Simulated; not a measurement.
Results at the PBE0-D4/def2-TZVP geometry: size of the dipole moment (B3LYP/def2-TZVPP) 1.90 D; size of the dipole moment (PBE/def2-TZVPP) 1.95 D; HOMO energy (B3LYP/def2-TZVPP) -7.25 eV.

Each molecule was computed in one conformer, which needn't be the lowest.

(1) Which molecule gave them?
A. `B[SiH]1[C@@H](F)[C@@H]1F`
B. `O/C=C(\O)[SiH2]Cl`
C. `CCBSC`
D. `BC(O)OC`

Results:

(1) C. The others give `BC(O)OC`: 3.86, 3.84, -7.91; `O/C=C(\O)[SiH2]Cl`: 0.26, 0.42, -6.42; `B[SiH]1[C@@H](F)[C@@H]1F`: 1.45, 0.89, -7.13.

B3LYP here is the variant with VWN-RPA as its local correlation; programs differ in this.

Wall time of a run on species here: PBE0-D4/def2-TZVP vibrational analysis, 2.4 min. It ran on 4 threads (processor not recorded). Development build of the program.
